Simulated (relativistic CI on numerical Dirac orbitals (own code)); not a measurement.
# Line list: Electric-dipole lines, Og54+

Computed by Dirac-Coulomb-Breit CI, orbitals from a KLI potential per configuration, a model potential for QED, unscaled Slater integrals (own radial code, finite nucleus).

Configuration list (outside the closed core [Kr] 4d10): 4f¹⁴5s²5p², 4f¹⁴5s²5p5d, 4f¹⁴5s5p³, 4f¹⁴5s²5d², 4f¹⁴5p⁴, 4f¹⁴5s²5p5f, 4f¹⁴5s5p²5d, 4f¹⁴5s²5p5g, 4f¹⁴5s²5f², 4f¹⁴5s5p²5f, 4f¹⁴5p²5d², 4f¹²5s²5p⁴, 4f¹⁴5s²5d5f, 4f¹⁴5s5p²5g, 4f¹⁴5s²5p6s, 4f¹⁴5s²5g². Levels of other configurations are missing.

```tsv
λ vac (nm)	Lower	Upper	A (s⁻¹)	gf	Branching (%)
2.0695	4f¹⁴5s²5p5d ³F°2 [6]	4f¹⁴5s²5d² ³F2 [71]	1.31e+13	4.20e+00	47.0
2.0892	4f¹⁴5s²5p² ³P0 [1]	4f¹⁴5s²5p5d ³D°1 [7]	1.80e+13	3.53e+00	99.6
2.0976	4f¹⁴5s5p³ ¹P°1 [5]	4f¹⁴5s5p²5d ³F2 [54]	1.30e+13	4.28e+00	52.0
2.1001	4f¹⁴5s²5p² ¹D2 [3]	4f¹⁴5s²5p5d ³F°3 [28]	1.15e+13	5.31e+00	99.9
2.1006	4f¹⁴5s5p³ ³P°2 [4]	4f¹⁴5s5p²5d ³D2 [50]	1.31e+13	4.33e+00	90.0
2.1014	4f¹⁴5s²5p5f ³G4 [20]	4f¹⁴5s²5d5f ³H°5 [147]	1.29e+13	9.36e+00	92.3
2.1058	4f¹⁴5s²5p5d ³F°3 [9]	4f¹⁴5s²5d² ¹G4 [79]	1.27e+13	7.61e+00	94.2
2.1060	4f¹⁴5s5p³ ¹P°1 [5]	4f¹⁴5s5p²5d ³D1 [53]	1.75e+13	3.50e+00	73.3
2.1085	4f¹⁴5s²5p² ¹D2 [3]	4f¹⁴5s²5p5d ³D°2 [26]	8.31e+12	2.77e+00	55.6
2.1089	4f¹⁴5s5p³ ³P°2 [4]	4f¹⁴5s5p²5d ³D3 [48]	8.78e+12	4.10e+00	70.8
2.1191	4f¹⁴5s²5p5f ³G3 [16]	4f¹⁴5s²5d5f ³H°4 [137]	1.42e+13	8.58e+00	97.7
2.1274	4f¹⁴5s²5p5d ³D°1 [7]	4f¹⁴5s²5d² ³F2 [71]	1.47e+13	4.97e+00	52.5
2.3365	4f¹⁴5s²5p² ³P1 [2]	4f¹⁴5s5p³ ³S°1 [23]	1.04e+13	2.55e+00	98.5
2.3501	4f¹⁴5s²5p5d ³F°2 [6]	4f¹⁴5s5p²5d ³G3 [51]	6.81e+12	3.95e+00	56.0
2.3527	4f¹⁴5s²5p² ¹D2 [3]	4f¹⁴5s5p³ ¹D°2 [24]	1.08e+13	4.46e+00	97.2
2.3645	4f¹⁴5s²5p5d ³D°1 [7]	4f¹⁴5s5p²5d ³F2 [54]	1.08e+13	4.53e+00	43.3
2.3957	4f¹⁴5s²5p5d ³P°2 [8]	4f¹⁴5s5p²5d ³D3 [68]	8.37e+12	5.04e+00	87.4
4.1295	4f¹⁴5s²5p5d ³F°2 [6]	4f¹⁴5s²5p5f ³G3 [16]	1.92e+12	3.44e+00	96.9
4.7719	4f¹⁴5s5p³ ³P°2 [4]	4f¹⁴5s5p²5d ³D3 [12]	1.25e+12	3.00e+00	93.8
4.7869	4f¹⁴5s²5p² ¹D2 [3]	4f¹⁴5s²5p5d ³F°3 [9]	1.29e+12	3.09e+00	100.0
```

Terms are leading LS components. Brackets give the number of a level in order of energy, since labels repeat. The list gives strong lines, with weight on those to low levels, without lines whose two gauges differ by over a factor of 2.5, among the lowest 200 of 577 levels, so that lines to higher ones, which can be the strongest, are missing. Levels whose partners in the same complex of configurations lie outside the list can be far off, and so can their lines. Rates are taken at the computed energies, electric ones in the length gauge.

At this charge energies of transitions that change n are usually good to better than 1 %, and those within a shell (Δn = 0) to a few per cent.

(1) From the table, what is the radiative lifetime of 4f¹⁴5s²5d² ³F2?

## Answers

(1) The listed rates from this level add up to about 2.77e+13 s⁻¹, 99 % of its decay; with all channels τ = 3.59e-14 s.

LS names give the leading component of a level, which can be under half, so a name can repeat, a term be missing and a line seem to break the LS rules.

The run behind this needed 0.9 s of wall time on one thread (processor not recorded).
